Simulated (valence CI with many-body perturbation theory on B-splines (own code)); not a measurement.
Lv⁸³⁺: calculated level list

Method: relativistic CI+MBPT: five valence electrons over a frozen Dirac-Fock core [Ar] 3d10, a basis of 11 s, 11 p, 10 d, 8 f, 5 g, 2 h functions for each j, with the one-electron correlation potential Σ1, the two-electron term Σ2, the three-electron term Σ3, Breit, model QED; selected CI, second order for the rest, scaled by the run's own slope (own B-spline code, finite nucleus).

No measured spectrum was set against this ion. As an estimate, large intervals hold to a few tenths of a per cent, small ones and those within an open d or f shell to about a per cent. Among the levels kept, up to 2300 cm⁻¹ of a level comes from second order outside the variational space, and about a tenth of that is noise between levels of different J, which matters for small intervals. The start configuration was taken from a lighter ion of the sequence.

Levels 136 to 167 of 167, with energies above the lowest level, (4s^2 4p1/2^2 4p3/2) J=3/2. "Leading %" is the weight of the configuration and term that name the level; weights of strongly mixed levels are sums over their largest components and can fall short. In the jj column 3d3/2^4 stands for four electrons in 3d with j = 3/2. Lifetimes count E1, E2, E3, M1 and M2 decay at the calculated energies, and are blank where another channel may lead or the interval is too uncertain; long ones can be off by a factor of two.

| No. | Configuration | Term | J | E (Ry) | Leading % | Leading jj | g | Lifetime |
| --- | --- | --- | --- | --- | --- | --- | --- | --- |
| 136 | 4s²4p4d4f | ²F | 7/2 | 189.22 | 30 | 4s^2 4p1/2 4d5/2 4f5/2 (98 %) | 1.047 | 194 fs |
| 137 | 4s²4p4d4f | ²F | 5/2 | 189.43 | 16 | 4s^2 4p1/2 4d5/2 4f5/2 (80 %) | 1.114 | 104 fs |
| 138 | 4s4p⁴ | ²D | 5/2 | 189.48 | 53 | 4s 4p1/2 4p3/2^3 (79 %) | 1.262 | 39.8 fs |
| 139 | 4s4p²4d4f | ⁴G° | 5/2 | 189.52 | 40 | 4s 4p1/2^2 4d3/2 4f5/2 (99 %) | 0.678 | 257 fs |
| 140 | 4s²4p4d4f | ²G | 9/2 | 189.83 | 40 | 4s^2 4p1/2 4d5/2 4f5/2 (96 %) | 1.067 | 174 fs |
| 141 | 4s²4p4d4f | ⁴D | 3/2 | 189.91 | 25 | 4s^2 4p1/2 4d5/2 4f5/2 (99 %) | 1.083 | 207 fs |
| 142 | 4s4p²4d4f | ⁴G° | 7/2 | 189.95 | 21 | 4s 4p1/2^2 4d3/2 4f5/2 (98 %) | 0.997 | 283 fs |
| 143 | 4s²4p4d4f | ⁴P | 1/2 | 190.24 | 38 | 4s^2 4p1/2 4d5/2 4f5/2 (99 %) | 1.608 | 203 fs |
| 144 | 4s4p²4d4f | ⁴D° | 3/2 | 190.53 | 21 | 4s 4p1/2^2 4d3/2 4f5/2 (99 %) | 1.279 | 402 fs |
| 145 | 4s4p²4d4f | ⁴D° | 1/2 | 190.61 | 42 | 4s 4p1/2^2 4d3/2 4f5/2 (99 %) | 0.488 | 347 fs |
| 146 | 4s4p⁴ | ²P | 1/2 | 190.91 | 62 | 4s 4p1/2 4p3/2^3 (94 %) | 1.346 | 14.7 fs |
| 147 | 4s4p⁴ | ²D | 3/2 | 190.98 | 46 | 4s 4p1/2 4p3/2^3 (94 %) | 1.071 | 14.8 fs |
| 148 | 4s²4p4d4f | ⁴G | 11/2 | 192.61 | 58 | 4s^2 4p1/2 4d5/2 4f7/2 (99 %) | 1.192 | 350 fs |
| 149 | 4s²4p4d4f | ⁴D | 7/2 | 192.85 | 35 | 4s^2 4p1/2 4d5/2 4f7/2 (99 %) | 1.210 | 285 fs |
| 150 | 4s²4p4d4f | ²I | 13/2 | 193.02 | 42 | 4s^2 4p1/2 4d5/2 4f7/2 (100 %) | 1.115 | 402 fs |
| 151 | 4s²4p4d4f | ²G | 9/2 | 193.11 | 36 | 4s^2 4p1/2 4d5/2 4f7/2 (99 %) | 1.097 | 306 fs |
| 152 | 4s4p²4d4f | ⁴G° | 9/2 | 193.76 | 20 | 4s 4p1/2^2 4d3/2 4f7/2 (99 %) | 1.150 | 1.08 ps |
| 153 | 4s4p²4d4f | ⁴F° | 7/2 | 193.76 | 17 | 4s 4p1/2^2 4d3/2 4f7/2 (98 %) | 1.114 | 1.04 ps |
| 154 | 4s²4p4d4f | ²P | 3/2 | 193.88 | 30 | 4s^2 4p1/2 4d5/2 4f7/2 (98 %) | 1.263 | 261 fs |
| 155 | 4s²4p4d4f | ²F | 5/2 | 193.96 | 39 | 4s^2 4p1/2 4d5/2 4f7/2 (98 %) | 1.057 | 260 fs |
| 156 | 4s4p²4d4f | ⁴D° | 5/2 | 194.25 | 18 | 4s 4p1/2^2 4d3/2 4f7/2 (99 %) | 1.292 | 995 fs |
| 157 | 4s²4p4d4f | ⁴F | 9/2 | 194.52 | 40 | 4s^2 4p1/2 4d5/2 4f7/2 (96 %) | 1.178 | 215 fs |
| 158 | 4s²4p4d4f | ²D | 5/2 | 194.57 | 34 | 4s^2 4p1/2 4d5/2 4f7/2 (98 %) | 1.205 | 233 fs |
| 159 | 4s4p²4d4f | ²G° | 7/2 | 194.58 | 19 | 4s 4p1/2^2 4d3/2 4f7/2 (99 %) | 1.096 | 979 fs |
| 160 | 4s²4p4d4f | ²G | 7/2 | 194.58 | 36 | 4s^2 4p1/2 4d5/2 4f7/2 (99 %) | 1.063 | 251 fs |
| 161 | 4s²4p4d4f | ²H | 11/2 | 194.59 | 38 | 4s^2 4p1/2 4d5/2 4f7/2 (98 %) | 1.091 | 250 fs |
| 162 | 4s4p²4d4f | ⁴H° | 11/2 | 194.65 | 24 | 4s 4p1/2^2 4d3/2 4f7/2 (98 %) | 1.120 | 1.16 ps |
| 163 | 4s4p²4d4f | ²H° | 9/2 | 194.89 | 28 | 4s 4p1/2^2 4d3/2 4f7/2 (97 %) | 0.950 | 1.03 ps |
| 164 | 4s4p²4d4f | ²F° | 5/2 | 195.10 | 20 | 4s 4p1/2^2 4d3/2 4f7/2 (99 %) | 1.155 | 909 fs |
| 165 | 4s4p²4d4f | ²D° | 3/2 | 195.51 | 22 | 4s 4p1/2^2 4d3/2 4f7/2 (98 %) | 1.135 | 861 fs |
| 166 | 4s²4p4d4f | ²D | 3/2 | 195.51 | 57 | 4s^2 4p1/2 4d5/2 4f7/2 (99 %) | 0.910 | 241 fs |
| 167 | 4s²4p4d4f | ²P | 1/2 | 195.59 | 46 | 4s^2 4p1/2 4d5/2 4f7/2 (98 %) | 1.183 | 250 fs |

Where two levels of one J and parity lie close, their mixing, g and order are uncertain.

Run time: a run of the calculation behind this took 4 min (wall time) on one thread of Arm Neoverse V2. The host was shared with other jobs, which can slow a run.
